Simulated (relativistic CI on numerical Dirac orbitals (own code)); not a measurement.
# Radial parameters of Md IX

These numbers are calculated, not measured: Dirac-Coulomb-Breit CI, separate exchange-only KLI orbitals for each configuration, QED by a radiative potential, unscaled Slater integrals (own radial code, finite nucleus).

Slater integrals F^k, G^k are unscaled and averaged over j, outside the closed core [Xe] 4f14 5d10 6p6; ζ comes from projecting the Hamiltonian with its Breit term on Σ l·s of the shell.

- 5f7 6s2: F^2(5f,5f) = 111990, F^4(5f,5f) = 74558, F^6(5f,5f) = 55309, ζ(5f) = 6046.6 cm⁻¹; <r>(5f) = 0.9059, <r^2>(5f) = 0.9515 (bohr units).
- 5f9: F^2(5f,5f) = 110250, F^4(5f,5f) = 73283, F^6(5f,5f) = 54311, ζ(5f) = 5832.2 cm⁻¹; <r>(5f) = 0.9189, <r^2>(5f) = 0.9811 (bohr units).
- 5f8 6s: F^2(5f,5f) = 111120, F^4(5f,5f) = 73922, F^6(5f,5f) = 54811, ζ(5f) = 5937.9, G^3(5f,6s) = 53272 cm⁻¹; <r>(5f) = 0.9124, <r^2>(5f) = 0.9661, <r>(6s) = 1.145, <r^2>(6s) = 1.456 (bohr units).

Averages of the first 6 configurations, taken without configuration mixing, which lowers the lowest level and can move excited configurations by several eV; other configurations of the list can lie among them:

```csv
Configuration,Parity,States,Average energy above the lowest level (eV)
5f7 6s2,odd,3432,14.8
5f9,odd,2002,125.9
5f8 6s,even,6006,69.6
5f6 6s2 7s,even,6006,68.3
5f5 6s2 7s2,odd,2002,129.1
5f7 7s2,odd,3432,233.8
```

The calculation behind this took 2.1 s of wall time on one thread (processor not recorded).
